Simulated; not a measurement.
Reactions of `CCCCC=O`.

Program: an electronic-structure code. Geometries: PBE0-D4/def2-TZVP. ΔE: electronic, gas phase. CBS: MP2 limit from def2 TZ/QZ plus the TZ coupled-cluster correction, frozen cores. This one scheme is used for every species, atoms too. Functionals use def2-TZVPP. Open shells (•) are unrestricted, without spin–orbit coupling. Spin–orbit coupling would lower the free atoms: a little for C, O. Each species was taken in one conformer, which may not be the lowest.

| reaction | CCSD/CBS(def2) (eV) | PBE-D4 (eV) | CCSD(T)/CBS(def2) (eV) |
| --- | --- | --- | --- |
| `CCCCC=O` → `CC1(C)COC1` | 0.82 | 0.81 | 0.81 |
| `CCCCC=O` + `O[SiH]` → `CC[Si]O` + `CCC=O` | -0.37 | -0.45 | -0.38 |
| `CCCCC=O` → 5 C• + 10 H• + O• | 66.69 | 69.21 | 67.60 |
| `CCCCC=O` + `CNC` → `CCN(C)C` + `CCC=O` | 0.14 | 0.12 | 0.13 |
| `CCCCC=O` → `C1CCOCC1` | -0.06 | -0.01 | -0.05 |
| `CCCCC=O` + `O[SiH](O)S` → `CS[SiH](O)O` + `CCCC=O` | 0.10 | 0.04 | 0.09 |

Largest T1 diagnostic: 0.016, for `O[SiH]`.

Wall times of runs on species here: PBE0-D4/def2-TZVP vibrational analysis (7 runs), 6 s to 3.3 min each. They ran on 2 to 4 threads of various AMD EPYC and Arm Neoverse processors (where recorded), plus one NVIDIA H100 GPU for 2 of the runs. Some shared hosts and GPUs; development build.
